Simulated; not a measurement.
Results of a calculation; reference values are marked as such.
Species: the mendelevium ion Md+. Configuration: [Rn] 5f13 7s1. Code: a radial shooting solver on a logarithmic mesh with Libxc functionals. Model: Dirac Kohn-Sham, AM05, spin-unpolarised, spherical densities, finite nucleus; open shells are shared between the two j in proportion to 2j + 1; Fermi nuclear charge, rms radius 5.89 fm (estimated from 0.836 A^(1/3) + 0.57 fm).

Normalised radial functions P(r) = r R(r) (large component), r in bohr:

```
   r/bohr * 6s1/2 (the largest magnitude, 1.07, reaches the edge; | marks zero)
0.0008021                             | *
 0.001096                             | *
 0.001509                             |  *
 0.002078                             |  *
 0.002862                             |   *
  0.00391                             |   *
 0.005384                             |   *
 0.007415                             |  *
  0.01021                             | *
  0.01395                            *|
  0.01921                          *  |
  0.02646                        *    |
  0.03643                        *    |
  0.04977                           * |
  0.06854                             |   *
  0.09439                             |       *
     0.13                             | *
   0.1776                     *       |
   0.2446                    *        |
   0.3368                             |    *
   0.4638                             |              *
   0.6336                             | *
   0.8726        *                    |
    1.202  *                          |
    1.655            *                |
    2.261                       *     |
    3.113                            *|
    4.288                             *
    5.905                             *
    8.067                             *
    11.11                             *
```

6s1/2: eigenvalue -68.401 eV, 5 radial nodes at r = 0.0129, 0.0544, 0.140, 0.306, 0.651 bohr, <r> = 1.23 bohr, 90 % of the charge inside 1.76 bohr.

The run behind this took 0.2 s of wall time on one thread (processor not recorded).
